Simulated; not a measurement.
Born–Oppenheimer molecular dynamics of BrH5Sn (7 atoms, charge 0, multiplicity 1). It starts at the highest image of a converged band. Of that band: A vibrational analysis at the climbing image gives 2 clearly imaginary modes (883i, 59i cm⁻¹): a point of higher order, so a lower path passes nearby.

The calculation used an electronic-structure code, RKS PBE/def2-SVP.

- ensemble: NVE (velocity Verlet)
- time step: 0.5 fs
- steps asked: 200
- starting velocities drawn for: 300 K
- seed: 11646

Frames 2.5 fs apart, positions in Å, forces in eV/Å.

Velocities at 70 fs (Å/ps):

```
Sn 5.04 0.15 -2.99
H 28.10 4.37 -17.93
H -6.77 4.18 -8.89
H 0.95 -22.12 21.20
H 1.91 -24.08 3.10
Br -7.14 0.38 4.98
H -51.85 -10.50 -39.49
```

```xyz
7
Properties=species:S:1:pos:R:3:forces:R:3 time_fs=70 energy_less_start_eV=-0.706 T=1393
Sn 0.054 -0.002 -0.257 1.06 0.38 1.28
H 1.372 0.181 1.016 -0.88 -0.20 -0.68
H 0.903 -0.050 -1.699 0.33 0.03 -0.76
H -0.893 1.428 -0.147 -0.09 -0.09 -0.11
H -0.743 -1.500 -0.089 -0.20 -0.10 0.08
Br -3.078 -0.001 1.568 -0.39 0.26 1.77
H -3.271 0.253 3.052 0.18 -0.28 -1.58
7
Properties=species:S:1:pos:R:3:forces:R:3 time_fs=72.5 energy_less_start_eV=-0.778 T=1503
Sn 0.067 -0.002 -0.264 1.09 -0.60 0.95
H 1.415 0.186 0.951 -0.81 -0.21 -0.54
H 0.895 -0.039 -1.743 0.12 0.04 -0.50
H -0.896 1.374 -0.097 -0.33 0.28 -0.09
H -0.740 -1.557 -0.080 0.15 0.50 0.01
Br -3.096 0.001 1.581 0.05 -0.18 -0.85
H -3.398 0.222 2.927 -0.26 0.16 1.02
7
Properties=species:S:1:pos:R:3:forces:R:3 time_fs=75 energy_less_start_eV=-0.736 T=1440
Sn 0.081 -0.002 -0.271 0.81 -1.00 -0.03
H 1.413 0.179 0.856 -0.30 -0.14 -0.06
H 0.893 -0.025 -1.815 -0.24 0.06 0.08
H -0.918 1.335 -0.052 -0.37 0.35 -0.10
H -0.730 -1.586 -0.070 0.30 0.74 -0.05
Br -3.114 0.001 1.593 0.67 -0.40 -2.30
H -3.542 0.200 2.858 -0.86 0.38 2.46
7
Properties=species:S:1:pos:R:3:forces:R:3 time_fs=77.5 energy_less_start_eV=-0.834 T=1589
Sn 0.094 -0.002 -0.277 -0.04 -0.72 -1.07
H 1.393 0.164 0.759 0.57 0.00 0.66
H 0.877 -0.007 -1.884 -0.46 0.07 0.49
H -0.961 1.315 -0.014 -0.13 0.10 -0.16
H -0.702 -1.572 -0.062 0.22 0.57 -0.06
Br -3.131 0.002 1.604 -0.27 0.04 0.44
H -3.728 0.197 2.912 0.11 -0.06 -0.30
7
Properties=species:S:1:pos:R:3:forces:R:3 time_fs=80 energy_less_start_eV=-0.686 T=1362
Sn 0.108 -0.003 -0.284 -0.59 0.03 -1.46
H 1.406 0.148 0.699 1.03 0.11 0.98
H 0.835 0.015 -1.924 -0.47 0.07 0.58
H -1.010 1.301 0.015 0.21 -0.20 -0.21
H -0.663 -1.526 -0.058 -0.04 0.01 0.00
Br -3.149 0.003 1.615 -1.13 0.27 1.94
H -3.909 0.191 2.956 1.00 -0.28 -1.82
7
Properties=species:S:1:pos:R:3:forces:R:3 time_fs=82.5 energy_less_start_eV=-0.748 T=1458
Sn 0.122 -0.004 -0.292 -0.11 0.82 -0.82
H 1.475 0.139 0.693 0.43 0.09 0.49
H 0.765 0.041 -1.932 -0.29 0.07 0.32
H -1.049 1.276 0.031 0.42 -0.31 -0.20
H -0.626 -1.481 -0.053 -0.33 -0.66 0.11
Br -3.167 0.003 1.627 -1.23 0.24 1.78
H -4.034 0.170 2.899 1.11 -0.25 -1.68
7
Properties=species:S:1:pos:R:3:forces:R:3 time_fs=85 energy_less_start_eV=-0.890 T=1676
Sn 0.135 -0.004 -0.301 0.50 0.89 0.26
H 1.569 0.135 0.716 -0.44 0.03 -0.18
H 0.678 0.071 -1.923 0.00 0.07 -0.20
H -1.063 1.234 0.035 0.40 -0.17 -0.11
H -0.608 -1.472 -0.042 -0.34 -0.80 0.15
Br -3.187 0.004 1.641 -0.15 0.03 0.16
H -4.098 0.135 2.749 0.03 -0.04 -0.06
7
Properties=species:S:1:pos:R:3:forces:R:3 time_fs=87.5 energy_less_start_eV=-0.756 T=1471
Sn 0.149 -0.004 -0.309 0.66 0.11 1.02
H 1.638 0.133 0.730 -0.90 -0.01 -0.55
H 0.591 0.105 -1.925 0.22 0.05 -0.63
H -1.054 1.182 0.033 0.16 0.13 0.04
H -0.608 -1.508 -0.023 -0.02 -0.27 0.05
Br -3.206 0.005 1.655 1.81 -0.16 -1.79
H -4.166 0.098 2.599 -1.92 0.16 1.87
7
Properties=species:S:1:pos:R:3:forces:R:3 time_fs=90 energy_less_start_eV=-0.845 T=1606
Sn 0.163 -0.004 -0.317 0.58 -0.76 0.91
H 1.655 0.130 0.711 -0.87 0.00 -0.59
H 0.516 0.143 -1.961 0.23 -0.01 -0.48
H -1.037 1.138 0.034 -0.16 0.44 0.20
H -0.610 -1.560 -0.001 0.31 0.33 -0.10
Br -3.224 0.006 1.667 0.49 -0.01 -0.40
H -4.330 0.068 2.540 -0.57 0.01 0.45
7
Properties=species:S:1:pos:R:3:forces:R:3 time_fs=92.5 energy_less_start_eV=-0.791 T=1524
Sn 0.177 -0.004 -0.324 0.03 -1.07 0.08
H 1.623 0.127 0.659 -0.33 0.06 -0.28
H 0.455 0.179 -2.025 0.15 -0.10 0.12
H -1.028 1.119 0.045 -0.24 0.48 0.25
H -0.594 -1.593 0.015 0.44 0.63 -0.21
Br -3.242 0.007 1.680 -1.54 0.06 0.98
H -4.526 0.038 2.510 1.48 -0.06 -0.95
7
Properties=species:S:1:pos:R:3:forces:R:3 time_fs=95 energy_less_start_eV=-0.703 T=1389
Sn 0.192 -0.005 -0.331 -1.09 -0.75 -0.90
H 1.574 0.129 0.593 0.67 0.16 0.32
H 0.403 0.210 -2.082 0.12 -0.17 0.61
H -1.031 1.127 0.072 0.00 0.22 0.17
H -0.553 -1.591 0.018 0.36 0.53 -0.22
Br -3.261 0.008 1.693 -2.03 0.03 1.06
H -4.641 0.007 2.430 1.98 -0.02 -1.04
7
Properties=species:S:1:pos:R:3:forces:R:3 time_fs=97.5 energy_less_start_eV=-0.800 T=1537
Sn 0.205 -0.006 -0.339 -1.81 -0.02 -1.34
H 1.563 0.140 0.544 1.30 0.25 0.68
H 0.357 0.231 -2.104 0.14 -0.19 0.73
H -1.035 1.148 0.108 0.32 -0.11 0.04
H -0.491 -1.559 0.010 0.10 0.06 -0.13
Br -3.282 0.009 1.706 -0.99 0.00 0.40
H -4.645 -0.026 2.292 0.93 0.00 -0.37
```

Of the whole run (100 fs, mean temperature of the second half 1448 K): The conserved energy stayed within 0.22 meV per atom of its start (net change 0.008 meV per atom), so the integration is sound. The kinetic energy rose, since the run started high on the potential surface and went downhill. It ends in pieces (BrH + H4Sn), so much of that is their flight and rotation, not heat. A run of 0.1 ps of so small a system gives no equilibrium averages. The orbitals stay closed-shell, which can raise the energy where a bond breaks towards radicals; this wasn't checked here.

Run time: 7.4 min on 1 thread of Arm Neoverse V2 (shared host), peak memory 0.11 GiB.
